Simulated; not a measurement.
Spin polarisation of the 5f3 shell in the uranium ion U3+. Start: [Rn] 5f(up 1.5, down 1.5); electrons of 5f are moved from spin down to spin up, other shells keep equal spins. Calculated with a radial shooting solver on a logarithmic mesh with Libxc functionals: scalar-relativistic Kohn-Sham, BLYP, spin-polarised, spherical densities, point nucleus.

| moment (Bohr magnetons) | E - E(0) (eV) | e(5f up) (eV) | e(5f down) (eV) | 6p down minus up (eV) |
|---|---|---|---|---|
| 0 | 0.000 | -25.516 | -25.516 | 0.000 |
| 0.75 | -0.076 | -25.710 | -25.306 | 0.328 |
| 1.5 | -0.303 | -25.887 | -25.081 | 0.655 |
| 2.25 | -0.680 | -26.048 | -24.841 | 0.981 |
| 3 | -1.208 | -26.191 | -24.586 | 1.305 |

At moment 3 the spin-polarisation energy is -1.208 eV and the 5f exchange splitting 1.605 eV, that is 0.535 eV per Bohr magneton; E = -I m^2/4 would give I = 0.537 eV.

Timing: 5 timed runs behind this needed 0.28 to 0.29 s of wall time each (median 0.28 s), on one thread (processor not recorded).
